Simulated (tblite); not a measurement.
A geometry optimisation, step by step.

C3H9GaSi.
Bonds: Ga1–C2, C2–C3, C3–Si4, Si4–C5, C2–C5. Hydrogens: H6, H7 on Ga1; H8 on C2; H9, H10 on C3; H11, H12 on Si4; H13, H14 on C5.

Computed with GFN2-xTB (tblite), gas phase: L-BFGS steps from a force-field or distance-geometry start until the largest atomic force falls under 0.01 eV/Å. 13 of its 130 geometries are shown.

Step 0: E = -375.9246 eV, largest atomic force 3.719 eV/Å
```
atom  x, y, z in Å  |  force x, y, z in eV/Å
Ga1     0.675    1.449   -1.165    0.925   0.030  -0.826
C2     -0.476   -0.209   -0.841   -0.067  -1.109   0.482
C3     -1.394   -0.232    0.356   -3.295   1.722   0.105
Si4     0.082    0.074    1.411    0.130  -0.935   2.235
C5      0.445   -1.090    0.004    2.976  -0.397  -0.910
H6      1.932    1.929   -0.168   -0.299   0.053  -0.418
H7      1.189    1.831   -2.712   -0.348  -0.001   0.336
H8     -0.861   -0.668   -1.754   -0.136  -0.040  -0.238
H9     -2.189    0.536    0.378   -0.297  -0.347  -0.170
H10    -1.821   -1.232    0.567   -0.055   0.615  -0.373
H11     0.637    1.396    1.319    0.060   0.425   0.378
H12     0.161   -0.643    2.685   -0.010   0.159   0.192
H13     1.519   -1.009   -0.246   -0.004  -0.756  -0.480
H14     0.100   -2.132    0.143    0.418   0.581  -0.313
```

Step 11: E = -376.9305 eV, largest atomic force 0.475 eV/Å
```
atom  x, y, z in Å  |  force x, y, z in eV/Å
Ga1     0.796    1.339   -1.323   -0.314  -0.044  -0.001
C2     -0.438   -0.232   -0.776    0.060   0.084  -0.256
C3     -1.447   -0.121    0.374   -0.067   0.072  -0.008
Si4     0.043   -0.089    1.561    0.038   0.332  -0.073
C5      0.587   -1.059    0.007    0.177  -0.091   0.199
H6      1.856    1.956   -0.329    0.081   0.023   0.037
H7      1.072    1.869   -2.795   -0.088  -0.018  -0.114
H8     -0.855   -0.737   -1.652   -0.066  -0.138  -0.246
H9     -2.198    0.651    0.288   -0.067   0.437   0.129
H10    -1.988   -1.064    0.453   -0.068  -0.135   0.013
H11     0.552    1.299    1.600    0.019  -0.104   0.058
H12     0.124   -0.680    2.879   -0.089  -0.274   0.193
H13     1.600   -1.030   -0.382    0.456   0.095   0.091
H14     0.295   -2.103    0.073   -0.074  -0.237  -0.023
```

Step 22: E = -377.1357 eV, largest atomic force 0.330 eV/Å
```
atom  x, y, z in Å  |  force x, y, z in eV/Å
Ga1     0.671    1.317   -1.514   -0.109  -0.303   0.074
C2     -0.362   -0.311   -0.796    0.056   0.013   0.076
C3     -1.390   -0.003    0.334   -0.014   0.091  -0.137
Si4    -0.008   -0.209    1.637   -0.144  -0.046   0.093
C5      0.689   -1.055    0.078    0.085  -0.005  -0.087
H6      1.753    1.950   -0.555    0.078   0.106   0.041
H7      0.764    1.859   -3.002   -0.062   0.055  -0.035
H8     -0.782   -0.941   -1.602    0.041   0.097   0.179
H9     -1.861    0.981    0.294    0.005   0.026  -0.090
H10    -2.198   -0.737    0.355    0.106  -0.051   0.053
H11     0.540    1.105    1.993    0.137   0.057  -0.102
H12    -0.130   -0.966    2.882   -0.109  -0.153  -0.082
H13     1.741   -0.853   -0.146    0.045   0.149  -0.102
H14     0.572   -2.138    0.021   -0.115  -0.037   0.119
```

Step 32: E = -377.1958 eV, largest atomic force 0.125 eV/Å
```
atom  x, y, z in Å  |  force x, y, z in eV/Å
Ga1     0.654    1.255   -1.592   -0.014  -0.010   0.023
C2     -0.317   -0.339   -0.774    0.035  -0.068   0.047
C3     -1.345    0.076    0.319    0.033  -0.029  -0.045
Si4    -0.049   -0.251    1.685   -0.033  -0.075  -0.095
C5      0.735   -1.036    0.134    0.010  -0.011  -0.044
H6      1.720    1.994   -0.667    0.019   0.006  -0.043
H7      0.560    1.867   -3.058   -0.021   0.021   0.005
H8     -0.755   -1.028   -1.512    0.001   0.051   0.032
H9     -1.712    1.100    0.227   -0.047   0.017   0.026
H10    -2.211   -0.586    0.332    0.008  -0.013   0.022
H11     0.614    0.988    2.100    0.029   0.009   0.089
H12    -0.347   -1.178    2.783   -0.033   0.102  -0.052
H13     1.769   -0.737   -0.074    0.016  -0.028   0.022
H14     0.685   -2.124    0.076   -0.002   0.027   0.013
```

Step 43: E = -377.2085 eV, largest atomic force 0.052 eV/Å
```
atom  x, y, z in Å  |  force x, y, z in eV/Å
Ga1     0.629    1.230   -1.655    0.026   0.021   0.014
C2     -0.279   -0.360   -0.768    0.036  -0.003  -0.003
C3     -1.302    0.116    0.305    0.011  -0.018  -0.020
Si4    -0.066   -0.281    1.702    0.011   0.001  -0.035
C5      0.770   -1.031    0.159   -0.011  -0.001   0.030
H6      1.724    2.012   -0.803    0.035  -0.015  -0.008
H7      0.397    1.885   -3.083   -0.038   0.011  -0.033
H8     -0.731   -1.074   -1.470   -0.001   0.012   0.009
H9     -1.614    1.158    0.203   -0.028   0.021   0.016
H10    -2.203   -0.498    0.310   -0.016  -0.007   0.006
H11     0.636    0.871    2.278   -0.023   0.000  -0.019
H12    -0.527   -1.218    2.724   -0.006  -0.028   0.038
H13     1.798   -0.691   -0.016    0.009  -0.006   0.001
H14     0.767   -2.119    0.092   -0.007   0.010   0.004
```

Step 54: E = -377.2158 eV, largest atomic force 0.108 eV/Å
```
atom  x, y, z in Å  |  force x, y, z in eV/Å
Ga1     0.649    1.256   -1.659    0.009  -0.021   0.046
C2     -0.255   -0.335   -0.757    0.009  -0.030   0.005
C3     -1.302    0.108    0.306    0.029   0.014  -0.023
Si4    -0.074   -0.290    1.711   -0.077   0.073  -0.018
C5      0.772   -1.030    0.172    0.016   0.001   0.037
H6      1.837    1.983   -0.878    0.006  -0.005  -0.064
H7      0.292    1.911   -3.072    0.012   0.017   0.052
H8     -0.690   -1.036   -1.482   -0.040  -0.016  -0.029
H9     -1.646    1.141    0.212    0.003  -0.017   0.010
H10    -2.186   -0.532    0.299   -0.003   0.000  -0.021
H11     0.609    0.876    2.278    0.006   0.001   0.009
H12    -0.560   -1.214    2.733    0.026  -0.036   0.041
H13     1.810   -0.721    0.014    0.024   0.054  -0.024
H14     0.744   -2.117    0.099   -0.019  -0.036  -0.019
```

Step 64: E = -377.2292 eV, largest atomic force 0.078 eV/Å
```
atom  x, y, z in Å  |  force x, y, z in eV/Å
Ga1     0.682    1.266   -1.663   -0.035  -0.043  -0.011
C2     -0.205   -0.322   -0.737   -0.020  -0.002   0.021
C3     -1.299    0.110    0.283    0.000   0.017   0.018
Si4    -0.132   -0.310    1.738   -0.067   0.038  -0.014
C5      0.784   -1.022    0.226    0.002   0.007   0.002
H6      2.069    1.903   -1.223    0.041  -0.042   0.043
H7      0.036    2.004   -2.915   -0.028   0.062  -0.022
H8     -0.614   -1.014   -1.488   -0.018  -0.013   0.019
H9     -1.648    1.141    0.181    0.048   0.008   0.018
H10    -2.183   -0.527    0.230    0.035  -0.028  -0.008
H11     0.555    0.826    2.361   -0.036   0.023  -0.011
H12    -0.632   -1.255    2.736   -0.002  -0.004  -0.007
H13     1.822   -0.692    0.117    0.032  -0.018  -0.043
H14     0.763   -2.107    0.131    0.051  -0.006  -0.005
```

Step 75: E = -377.2529 eV, largest atomic force 0.130 eV/Å
```
atom  x, y, z in Å  |  force x, y, z in eV/Å
Ga1     0.641    1.209   -1.736   -0.031  -0.025  -0.043
C2     -0.173   -0.373   -0.733   -0.071   0.013  -0.001
C3     -1.267    0.142    0.248    0.059  -0.033   0.058
Si4    -0.190   -0.350    1.749   -0.047  -0.011  -0.078
C5      0.836   -0.984    0.271   -0.079   0.040  -0.049
H6      2.159    1.633   -1.542    0.076  -0.013   0.018
H7     -0.184    2.206   -2.683    0.012  -0.030   0.066
H8     -0.591   -1.135   -1.405    0.039  -0.004   0.032
H9     -1.475    1.210    0.153   -0.048   0.104   0.006
H10    -2.216   -0.377    0.141   -0.046  -0.089   0.011
H11     0.378    0.786    2.475    0.041   0.046   0.032
H12    -0.692   -1.367    2.671   -0.054  -0.017  -0.016
H13     1.833   -0.540    0.201    0.115   0.000  -0.060
H14     0.940   -2.063    0.167    0.034   0.019   0.026
```

Step 86: E = -377.2723 eV, largest atomic force 0.061 eV/Å
```
atom  x, y, z in Å  |  force x, y, z in eV/Å
Ga1     0.650    1.171   -1.742   -0.002   0.013   0.002
C2     -0.178   -0.395   -0.739    0.014   0.012   0.010
C3     -1.275    0.141    0.222    0.013  -0.034  -0.008
Si4    -0.207   -0.320    1.733    0.033  -0.009   0.011
C5      0.862   -0.931    0.274   -0.009   0.004   0.059
H6      2.231    1.395   -1.800   -0.032  -0.014  -0.009
H7     -0.244    2.354   -2.324    0.014   0.056  -0.021
H8     -0.570   -1.202   -1.367   -0.019  -0.008  -0.022
H9     -1.480    1.210    0.102   -0.040   0.003  -0.029
H10    -2.223   -0.387    0.126   -0.014   0.004  -0.002
H11     0.308    0.807    2.515    0.020  -0.002  -0.010
H12    -0.732   -1.381    2.592   -0.018   0.004   0.011
H13     1.845   -0.454    0.174    0.026  -0.009   0.012
H14     1.014   -2.007    0.212    0.014  -0.019  -0.005
```

Step 97: E = -377.2807 eV, largest atomic force 0.040 eV/Å
```
atom  x, y, z in Å  |  force x, y, z in eV/Å
Ga1     0.664    1.211   -1.687   -0.013   0.008  -0.023
C2     -0.193   -0.382   -0.745    0.016  -0.031   0.019
C3     -1.312    0.089    0.221    0.024   0.001   0.005
Si4    -0.192   -0.281    1.723   -0.028   0.021   0.007
C5      0.844   -0.938    0.263    0.008   0.011   0.019
H6      2.251    1.309   -1.821    0.001   0.009   0.009
H7     -0.144    2.477   -2.230    0.000   0.014   0.011
H8     -0.555   -1.164   -1.423   -0.004  -0.006  -0.002
H9     -1.613    1.134    0.077    0.000  -0.038   0.004
H10    -2.211   -0.523    0.154    0.006   0.026  -0.008
H11     0.336    0.894    2.428    0.005  -0.022  -0.026
H12    -0.678   -1.302    2.651   -0.005   0.014   0.011
H13     1.846   -0.504    0.149    0.006   0.011  -0.011
H14     0.957   -2.020    0.216   -0.017  -0.018  -0.014
```

Step 108: E = -377.2825 eV, largest atomic force 0.030 eV/Å
```
atom  x, y, z in Å  |  force x, y, z in eV/Å
Ga1     0.661    1.215   -1.672    0.007  -0.005  -0.010
C2     -0.195   -0.392   -0.751   -0.006  -0.010   0.008
C3     -1.318    0.072    0.213    0.002   0.012  -0.005
Si4    -0.191   -0.270    1.715    0.001   0.016   0.008
C5      0.841   -0.943    0.259   -0.001  -0.016   0.006
H6      2.250    1.299   -1.822   -0.010   0.002   0.008
H7     -0.127    2.516   -2.155   -0.018   0.007   0.007
H8     -0.551   -1.179   -1.428    0.003   0.024  -0.018
H9     -1.631    1.113    0.066    0.003  -0.015  -0.013
H10    -2.213   -0.548    0.146    0.019   0.017   0.008
H11     0.362    0.917    2.377   -0.014  -0.008  -0.007
H12    -0.678   -1.259    2.676    0.005   0.005   0.002
H13     1.845   -0.515    0.140   -0.002  -0.006  -0.005
H14     0.943   -2.026    0.213    0.013  -0.025   0.011
```

Step 118: E = -377.2844 eV, largest atomic force 0.030 eV/Å
```
atom  x, y, z in Å  |  force x, y, z in eV/Å
Ga1     0.665    1.222   -1.638    0.004  -0.003   0.000
C2     -0.193   -0.408   -0.763   -0.010   0.001  -0.004
C3     -1.317    0.058    0.196   -0.018   0.000  -0.009
Si4    -0.184   -0.251    1.697    0.015   0.006   0.025
C5      0.834   -0.968    0.252    0.003  -0.004  -0.002
H6      2.249    1.311   -1.810   -0.001   0.010   0.000
H7     -0.140    2.539   -2.034   -0.012   0.021  -0.006
H8     -0.547   -1.179   -1.458    0.012  -0.001   0.019
H9     -1.645    1.093    0.035    0.008  -0.016  -0.022
H10    -2.204   -0.575    0.143    0.005   0.014   0.002
H11     0.389    0.957    2.304   -0.011  -0.003   0.006
H12    -0.674   -1.191    2.705    0.014   0.001  -0.012
H13     1.843   -0.554    0.128    0.006  -0.027   0.000
H14     0.923   -2.054    0.221   -0.015   0.004   0.003
```

Step 129: E = -377.2864 eV, largest atomic force 0.009 eV/Å
```
atom  x, y, z in Å  |  force x, y, z in eV/Å
Ga1     0.667    1.235   -1.604    0.002   0.001   0.000
C2     -0.185   -0.423   -0.773    0.002   0.000  -0.001
C3     -1.313    0.048    0.178   -0.001  -0.003   0.000
Si4    -0.170   -0.224    1.681    0.000  -0.005   0.005
C5      0.825   -0.998    0.249    0.000   0.001  -0.001
H6      2.249    1.370   -1.772   -0.005   0.000  -0.002
H7     -0.169    2.550   -1.954    0.000   0.000   0.000
H8     -0.536   -1.185   -1.479    0.001   0.003  -0.002
H9     -1.653    1.075   -0.007    0.002   0.003   0.003
H10    -2.192   -0.595    0.142   -0.003  -0.001  -0.006
H11     0.409    1.001    2.247    0.001  -0.001   0.000
H12    -0.650   -1.135    2.719    0.001   0.002  -0.001
H13     1.851   -0.632    0.113    0.001  -0.003  -0.001
H14     0.865   -2.087    0.239    0.000   0.003   0.008
```

**Question.** Summarise the path.

**Answer.** The energy falls by 131.40 kJ/mol from step 0 to step 129; nine tenths of that is first reached at step 24. It falls at every step. The largest force goes from 3.719 to 0.009 eV/Å. Among the bonds Ga1–H7 changes most (a near tie, within 0.001 Å, with another), from 1.675 to 1.597 Å; the atoms move by 0.912 Å rms after alignment.

What follows is the cost of the whole relaxation. Hardware: Arm Neoverse V2, one thread, on a shared host. Cost: 0.66 s.
